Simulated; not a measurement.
Coupled-cluster diagnostics for AlMe2(OH) (C2H7AlO).

Geometry of the singlet (PBE-D4/def2-SVP):

Cartesian coordinates in Å:
```
Al 0.0131 -0.2190 0.2998
C -1.5809 0.9003 0.0494
H -1.6086 1.3998 -0.9410
H -1.6243 1.6973 0.8236
H -2.5137 0.3076 0.1603
C 1.5401 -0.2578 -0.9345
H 1.6115 -1.2466 -1.4378
H 2.5001 -0.1135 -0.3946
H 1.4757 0.5144 -1.7287
O 0.0754 -1.2119 1.6644
H 0.1115 -1.7705 2.4391
```

Correlated methods freeze 8 core orbitals.

Question: Estimate the CCSD(T) correlation energy, the shares of MP2 and (T), T1 and the reference's ⟨S²⟩ for: charge 0, singlet, own geometry in def2-TZVPP; and the rough time on 4 threads of Arm Neoverse V1 on a shared host.

Answer: 
| state | basis | correlation (eV) | MP2 share (%) | (T) share (%) | T1 | ⟨S²⟩ (pure) | wall time |
| --- | --- | --- | --- | --- | --- | --- | --- |
| charge 0, singlet, own geometry | def2-TZVPP | -20.290 | 91.6 | 3.5 | 0.011 | 0.00 (0.00) | 4.7 min |
Customary marks for T1 are 0.02 (closed shells), 0.045 (open shells) and about 0.05 (3d metals). T1 stays under 0.02 throughout.
